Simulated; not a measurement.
Results of a calculation; reference values are marked as such.
Question: Coulomb parameter of the 5f shell of neutral neptunium in the model configuration [Rn] 5f3 6d1 7s2 7p1, as a second difference U = [E(n + 0.25) + E(n - 0.25) - 2 E(n)] / (0.25)^2 with all orbitals relaxed. "Bare": the charge of the atom changes with n. "Screened": the 7p shell takes up the change at fixed total charge, which measures U(5f,5f) + U(7p,7p) - 2 U(5f,7p). Level of theory: Dirac Kohn-Sham, PBE, spin-unpolarised, spherical densities, finite nucleus; open shells are shared between the two j in proportion to 2j + 1; Fermi nuclear charge, rms radius 5.7436 fm (a radial shooting solver on a logarithmic mesh with Libxc functionals). Estimate both.

Answer: U(bare) = 10.609 eV, U(screened by 7p) = 5.188 eV. The step up makes a negative ion, whose loosely bound charge lowers the bare value.

Timing: 5 timed runs behind this took 0.31 to 0.33 s of wall time each (median 0.32 s), on one thread of Intel Xeon Platinum 8259CL. The hosts were shared, so the times are rough.
